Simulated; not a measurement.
Values are calculated unless marked as measured or tabulated.
Species: Bk V. Configuration: [Rn] 5f6 6d1 (not the ground configuration). Code: a radial shooting solver on a logarithmic mesh with Libxc functionals. Model: scalar-relativistic Kohn-Sham, XLYP, spin-unpolarised, spherical densities, point nucleus.

Local quantities along the radius. ELF = 1/(1 + alpha^2) is the electron localisation function; alpha = (tau - tau_W)/tau_unif compares the Pauli kinetic energy density with that of the uniform gas; -r V(r) is the screened charge that the Kohn-Sham potential presents (atomic units). tau is taken from the large components.

| r (bohr) | ELF | alpha | -r V(r) |
|---|---|---|---|
| 0.001131 | 1.000 | 0.02127 | 96.25 |
| 0.001558 | 0.999 | 0.02635 | 95.94 |
| 0.002129 | 0.999 | 0.03430 | 95.52 |
| 0.002908 | 0.998 | 0.04792 | 94.97 |
| 0.004005 | 0.995 | 0.07423 | 94.20 |
| 0.005471 | 0.984 | 0.1278 | 93.22 |
| 0.007474 | 0.941 | 0.2514 | 91.93 |
| 0.01029 | 0.760 | 0.5615 | 90.22 |
| 0.01406 | 0.436 | 1.136 | 88.06 |
| 0.01921 | 0.344 | 1.380 | 85.33 |
| 0.02645 | 0.569 | 0.8706 | 81.87 |
| 0.03614 | 0.744 | 0.5861 | 77.69 |
| 0.04937 | 0.620 | 0.7823 | 72.63 |
| 0.06799 | 0.351 | 1.359 | 66.48 |
| 0.09289 | 0.565 | 0.8776 | 59.70 |
| 0.1269 | 0.685 | 0.6782 | 52.16 |
| 0.1748 | 0.333 | 1.414 | 43.88 |
| 0.2388 | 0.567 | 0.8747 | 35.76 |
| 0.3262 | 0.687 | 0.6742 | 28.05 |
| 0.4492 | 0.316 | 1.472 | 21.19 |
| 0.6137 | 0.578 | 0.8543 | 15.69 |
| 0.8383 | 0.535 | 0.9331 | 11.19 |
| 1.155 | 0.415 | 1.187 | 7.949 |
| 1.577 | 0.581 | 0.8501 | 6.075 |
| 2.155 | 0.375 | 1.291 | 5.068 |
| 2.967 | 0.045 | 4.595 | 4.637 |
| 4.054 | 0.002 | 21.36 | 4.529 |
| 5.538 | 0.000 | 164.9 | 4.150 |

On this mesh the ELF has minima near r = 0.019, 0.068, 0.17, 0.45, 0.98 bohr, which separate the shells, and maxima near 0.036 (0.74), 0.11 (0.69), 0.28 (0.71), 0.72 (0.63), 1.6 (0.58).

Self-consistent cycle (total energy in hartree, residual of the potential): 1: -32041.82515, 3e+01; 2: -32071.08746, 1e+01; 3: -32077.14783, 1e+00; 4: -32076.56777, 1e+00; 5: -32076.68406, 3e-01; 6: -32076.70773, 6e-02; 7: -32076.70916, 5e-03; 8: -32076.70917, 3e-03; 9: -32076.70918, 2e-04; 10: -32076.70918, 7e-05; 11: -32076.70918, 5e-06; 12: -32076.70918, 2e-06; 13: -32076.70918, 4e-08; 14: -32076.70918, 5e-09.

The calculation behind this took 0.3 s on one thread of Arm Neoverse N1. The host was shared, so the time is rough.
